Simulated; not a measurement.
Input (wB97X/def2-TZVPD):

Input:
```yaml
crystal:
  periodic: [false, false, false]
  atoms:
    - {symbol: W, position_ang: [0.00337264, 0.00585587, -0.23953317]}
    - {symbol: Cl, position_ang: [2.14739496, 0.01666381, 0.55239464]}
    - {symbol: Cl, position_ang: [-2.16207586, -0.04215404, 0.49027918]}
basis:
  gaussian:
    orbitals: def2-TZVPD
hamiltonian:
  xc: {name: wB97X}
magnetization: {spin_polarized: true, initial_magnetization: 4}
```

End of the output:

```
integrals: 0.09 GiB planned
964 factors; their error is unknown
integrals: 0.12 GiB planned
191 factors; integrals over basis functions are off by at most 8.3e-5 eV
mean field: 0.96 GiB planned
mean field evaluation 1: about -26871.0617 eV, gradient 1.2e1 eV
mean field evaluation 2: about -26871.5421 eV, gradient 1.1e1 eV
mean field evaluation 4: about -26872.1453 eV, gradient 8.9e-1 eV
mean field evaluation 8: about -26872.1575 eV, gradient 5.6e-2 eV
mean field evaluation 16: about -26872.1985 eV, gradient 2.4e-4 eV
mean field evaluation 32: about -26871.5193 eV, gradient 4.0e0 eV
mean field -26872.19847551 eV, -987.5350793445 hartree, gradient 2.3e-5 eV, S^2 6.008427; 3 other end points of the search recorded, 0 dependent functions left out
reference -26872.19843413 eV, -987.5350778239 hartree; 26, 22 occupied and 109, 113 virtual orbitals, 964 factors
Total energy: -26872.19843413 eV, -987.5350778239 hartree
```

The spin state was set by rule; other spins were not relaxed.
